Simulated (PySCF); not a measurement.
Members of one series of related molecules.

All values: PBE0/pcSseg-1 (PySCF) at GFN2-xTB geometries, gas phase, one conformer each.

Task: Rank by the lowest IAO charge on any atom, highest value first.
A. `C1[C@@H](F)CC(=CC=1C)C=C`
B. `C=CC1=CC([SiH2]C)=CCC1`
C. `C1(CCC=C(C=1)CF)C=C`
D. `C=CC1=CC(C)=CC[SiH2]1`

Result: C (-0.324 e), A (-0.424 e), D (-0.550 e), B (-0.716 e).

Task: Rank by the lowest Hirshfeld charge on any atom, highest value first.
A. `C=CC1=CC(CF)=CCC1`
B. `C=CC1=CC([SiH2]C)=CCC1`
C. `C(C1=CC(C)=CC[SiH2]1)=C`
D. `C=CC1=CC(C)=C[C@@H](F)C1`

Result: A (-0.111 e), D (-0.140 e), C (-0.159 e), B (-0.211 e).

All values together:

```csv
SMILES,formula,μ (D),HOMO (eV),LUMO (eV),lowest IAO charge (e),highest IAO charge (e),lowest Hirshfeld charge (e),highest Hirshfeld charge (e)
C=CC1=CC(CF)=CCC1,C9H11F,1.51,-6.02,-1.41,-0.324 (C/F),+0.158 (H),-0.111 (F),+0.047 (H)
C=CC1=CC(C)=C[SiH2]C1,C8H12Si,0.70,-6.14,-1.58,-0.559 (C),+0.768 (Si),-0.160 (C),+0.337 (Si)
C=CC1=CC([SiH2]C)=CCC1,C9H14Si,1.14,-5.97,-1.39,-0.716 (C),+0.765 (Si),-0.211 (C),+0.336 (Si)
C=CC1=CC(C)=CC[SiH2]C1,C9H14Si,0.38,-6.07,-1.03,-0.547 (C),+0.777 (Si),-0.162 (C),+0.347 (Si)
C=CC1=CC(C)=CC[SiH2]1,C8H12Si,0.92,-6.03,-1.49,-0.550 (C),+0.742 (Si),-0.159 (C),+0.336 (Si)
C=CC1=CC(C)=C[C@@H](F)C1,C9H11F,2.08,-6.23,-1.56,-0.424 (C),+0.173 (C),-0.140 (F),+0.061 (C)
```

Conformers: `[CH2:1]=[CH:2][C:3]1=[CH:4][C:5]([CH2:6][F:7])=[CH:8][CH2:9][CH2:10]1` with C1–C2–C3–C4 174°, C4–C5–C6–F7 178°, C3–C4–C5–C6 166°, C5–C8–C9–C10 32°, C8–C9–C10–C3 -45°, C2–C3–C10–C9 -153°; `[CH2:1]=[CH:2][C:3]1=[CH:4][C:5]([CH3:6])=[CH:7][SiH2:8][CH2:9]1` with C1–C2–C3–C4 180°; `[CH2:1]=[CH:2][C:3]1=[CH:4][C:5]([SiH2:6][CH3:7])=[CH:8][CH2:9][CH2:10]1` with C1–C2–C3–C4 -176°, C4–C5–Si6–C7 -176°, C3–C4–C5–Si6 -164°, C5–C8–C9–C10 -33°, C8–C9–C10–C3 46°, C2–C3–C10–C9 151°; `[CH2:1]=[CH:2][C:3]1=[CH:4][C:5]([CH3:6])=[CH:7][CH2:8][SiH2:9][CH2:10]1` with C1–C2–C3–C4 -169°, C3–C4–C5–C6 128°, C5–C7–C8–Si9 70°, C7–C8–Si9–C10 -37°, C8–Si9–C10–C3 -44°; `[CH2:1]=[CH:2][C:3]1=[CH:4][C:5]([CH3:6])=[CH:7][CH2:8][SiH2:9]1` with C1–C2–C3–C4 180°; `[CH2:1]=[CH:2][C:3]1=[CH:4][C:5]([CH3:6])=[CH:7][C@@H:8]([F:9])[CH2:10]1` with C1–C2–C3–C4 175°, C3–C4–C5–C6 169°, C5–C7–C8–F9 -94°, C7–C8–C10–C3 -36°, C2–C3–C10–C8 -159°.

Cost: 6 timed runs behind this (PBE0/pcSseg-1 NMR shielding; inputs of 21 to 24 atoms) took 50 s to 1.7 min of wall time each (median 69 s), on one thread of Arm Neoverse N1 or Arm Neoverse V2. The hosts were shared, so the times are rough.
